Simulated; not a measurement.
Species: neutral silver. Configuration: [Kr] 4d10 5s1.

Calculated with a radial shooting solver on a logarithmic mesh with Libxc functionals: Dirac Kohn-Sham, LDA (Slater exchange, Perdew-Wang correlation), spin-unpolarised, spherical densities, finite nucleus; Fermi nuclear charge, rms radius 4.5454 fm.

Energy parts (Ry):
| part | energy |
|---|---|
| total | -10624.45699 |
| kinetic | 11115.27237 |
| electron-nucleus | -25775.18513 |
| Hartree | 4324.38091 |
| exchange-correlation | -288.92514 |

Orbitals (lengths in bohr, moments of r in powers of bohr):
| orbital | occ. | eigenvalue (Ry) | <r^4> | <1/r> | small-component weight |
|---|---|---|---|---|---|
| 1s1/2 | 2 | -1858.256 | 4.466e-06 | 49.38 | 2.96e-02 |
| 2s1/2 | 2 | -273.6032 | 0.0007928 | 11.38 | 6.19e-03 |
| 2p1/2 | 2 | -254.4205 | 0.0005156 | 11.36 | 6.22e-03 |
| 2p3/2 | 4 | -241.5538 | 0.0005943 | 10.68 | 5.96e-03 |
| 3s1/2 | 2 | -50.12679 | 0.03730 | 3.977 | 1.74e-03 |
| 3p1/2 | 2 | -42.48471 | 0.03688 | 3.886 | 1.69e-03 |
| 3p3/2 | 4 | -40.21376 | 0.04132 | 3.718 | 1.62e-03 |
| 3d3/2 | 4 | -26.62780 | 0.03739 | 3.556 | 1.51e-03 |
| 3d5/2 | 6 | -26.16996 | 0.03877 | 3.513 | 1.49e-03 |
| 4s1/2 | 2 | -6.98359 | 1.346 | 1.526 | 4.46e-04 |
| 4p1/2 | 2 | -4.57144 | 1.928 | 1.402 | 3.87e-04 |
| 4p3/2 | 4 | -4.19224 | 2.209 | 1.347 | 3.66e-04 |
| 4d3/2 | 4 | -0.58829 | 13.91 | 0.9797 | 2.09e-04 |
| 4d5/2 | 6 | -0.54701 | 15.32 | 0.9622 | 2.02e-04 |
| 5s1/2 | 1 | -0.34645 | 220.5 | 0.4132 | 3.80e-05 |
| 5p1/2 | 0 | -0.06878 | 1678 | 0.2685 | 1.46e-05 |
| 5p3/2 | 0 | -0.05907 | 2091 | 0.2547 | 1.31e-05 |

The highest occupied level is 5s1/2 at -4.714 eV. For comparison, the ionisation energy in NIST's Atomic Spectra Database is 7.576 eV (measured). In exact Kohn-Sham theory the highest level is minus the ionisation energy, but local and semilocal functionals leave it too shallow, through self-interaction and a potential that decays too fast; potentials with the right tail come closer. The density falls to 0.001 e/bohr^3 at r = 4.25 bohr.

Beside tabulated values, note that spin-unpolarised runs miss the spin-polarisation part of the exchange energy of open shells.

The run behind this took 0.14 s (wall time) on one thread (processor not recorded).
